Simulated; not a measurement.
`F[SiH2][GaH2]` + dimethylamine → `C[N](C)[GaH2]` + `F[SiH3]` at 400 K and 1 bar (cleavage of the Ga–Si bond).

Isolated molecules relaxed with PBE0-D4/def2-TZVP; ΔE leaves out vibrations. CCSD(T)/CBS is the MP2 limit (def2-TZVPP, def2-QZVPP) plus CCSD(T) − MP2 in def2-TZVPP, frozen cores. This one scheme is used for every species. For Ga outer-core shells are correlated without core-valence functions, which leaves a few kJ/mol of doubt a bond. Scalar relativity is left out up to krypton.

```
        species  CCSD(T)/CBS energy (Eh)  H − E (kJ/mol)  S (J/(mol·K))
`F[SiH2][GaH2]`              -2315.24935           113.2          350.9
          `CNC`               -135.00321           264.6          293.2
`C[N](C)[GaH2]`              -2059.55128           282.2          356.9
      `F[SiH3]`               -390.72345            88.0          253.8
```

H − E and S are ideal-gas, rigid-rotor, harmonic terms from PBE0-D4/def2-TZVP. 1 Eh = 2625.50 kJ/mol, R = 8.31446 J/(mol·K).

**Question.** By hand: ΔE, ΔH, ΔS and ΔG.

**Answer.** ΔE = (-2059.55128) + (-390.72345) − (-2315.24935) − (-135.00321) = -0.02217 Eh = -58.2 kJ/mol. Δ(H − E) = 282.2 + 88.0 − 113.2 − 264.6 = -7.6, so ΔH = -65.8 kJ/mol. ΔS = 356.9 + 253.8 − 350.9 − 293.2 = -33.4 J/(mol·K). ΔG = -65.8 − 400 × (-33.4)/1000 = -52.4 kJ/mol.

**Question.** By hand: the equilibrium constant, and the temperature at which ΔG would vanish if ΔH and ΔS stayed fixed.

**Answer.** log₁₀ K = −ΔG/(RT ln 10) = 6.8. ΔG = 0 at ΔH/ΔS = 1970 K.

ΔH outweighs TΔS. A doubt of 5 kJ/mol in ΔE shifts log₁₀ K by 0.7 here. These are equilibria of isolated gas molecules and say nothing of rates. Largest T1 diagnostic: 0.015 (customary marks: 0.02 for closed shells, 0.045 for open ones).

Wall times of runs on species here (5 to 12 atoms): PBE0-D4/def2-TZVPP single point (4 runs), 0.55 to 3.2 s each on 2 to 4 threads; CCSD(T)/def2-QZVPP single point, 13 s on 2 threads; PBE0-D4/def2-TZVP relaxation (4 runs), 2.8 to 31 s each on 2 to 4 threads; PBE0-D4/def2-TZVP vibrational analysis (4 runs), 7.5 s to 2.8 min each on 2 to 4 threads. They ran on Arm Neoverse V1 or Intel Xeon 6975P-C (where recorded). Some hosts were shared, so the times are rough. The program was a development build.
